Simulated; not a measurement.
Reactions of CH₄ClFOSi, SMILES `C[Si](O)(F)Cl`.

Calculated with an electronic-structure code (gas phase, PBE0-D4/def2-TZVP geometries, no zero-point term in ΔE). CCSD(T)/CBS is the MP2 limit (def2-TZVPP, def2-QZVPP) plus CCSD(T) − MP2 in def2-TZVPP, frozen cores. This one scheme is used for every species, atoms too. DFT in def2-TZVPP. Open shells (•) are unrestricted, without spin–orbit coupling. Spin–orbit coupling would lower the free atoms: a little for F. Elements past krypton have def2 core potentials. For Sn, Te outer-core shells are correlated without core-valence functions, so the limit isn't a true one: a few kJ/mol of doubt a bond, and 10 to 20 or more in all where bonds break to atoms. One conformer a species, not always the lowest.

| reaction | PBE-D4 (eV) | B2PLYP (eV) | r2SCAN-D4 (eV) |
| --- | --- | --- | --- |
| `C[Si](O)(F)Cl` + `[BH2][SnH2][NH2]` → `B[Si](C)(F)Cl` + `[NH2][SnH2][OH]` | 1.00 | 1.12 | 1.11 |
| `C[Si](O)(F)Cl` → F• + `C[Si](O)Cl`• | 6.90 | 6.93 | 6.87 |
| `C[Si](O)(F)Cl` + `BN` → `BN[Si](C)(O)F` + HCl | 0.59 | 0.56 | 0.58 |
| `C[Si](O)(F)Cl` + H₂ → `C[SiH](O)F` + HCl | 1.02 | 0.95 | 1.08 |
| `C[Si](O)(F)Cl` + BH₃ → `B[Si](O)(F)Cl` + CH₄ | 0.16 | 0.27 | 0.25 |
| `C[Si](O)(F)Cl` → `O[SiH2]C(F)Cl` | 4.34 | 4.59 | 4.60 |
| `C[Si](O)(F)Cl` + CH₃OH → `CO[Si](C)(O)F` + HCl | 0.01 | -0.09 | -0.06 |
| `C[Si](O)(F)Cl` + `OB(O)[TeH]` → `O[Si](F)(Cl)[TeH]` + `CB(O)O` | 0.02 | 0.05 | 0.06 |
| `C[Si](O)(F)Cl` + H₂O → `C[Si](O)(O)F` + HCl | 0.00 | -0.11 | -0.06 |
| `C[Si](O)(F)Cl` + CH₃OH → `CO[Si](C)(O)Cl` + H–F | 0.41 | 0.46 | 0.45 |

**Question.** Give the CCSD(T)/CBS values in the same order. (An estimate is asked.)

**Answer.** The program gave: 1.12, 7.13, 0.50, 1.00, 0.29, 4.64, -0.09, 0.04, -0.06, 0.38 eV.

Largest T1 diagnostic: 0.013, for `[NH2][SnH2][OH]`.

Wall-clock times of runs on species here (2 to 13 atoms): PBE-D4/def2-TZVPP single point (23 runs), 0.1 to 4.8 s each on 2 to 4 threads, plus one NVIDIA H100 GPU for 3 of the runs; PBE0-D4/def2-TZVP vibrational analysis (18 runs), 0.15 s to 3.5 min each on 2 to 4 threads, plus one NVIDIA H100 GPU for one of the runs. They ran on various AMD EPYC, Arm Neoverse and Intel Xeon processors (where recorded). Some hosts and some GPUs were shared with other jobs. The program was a development build.
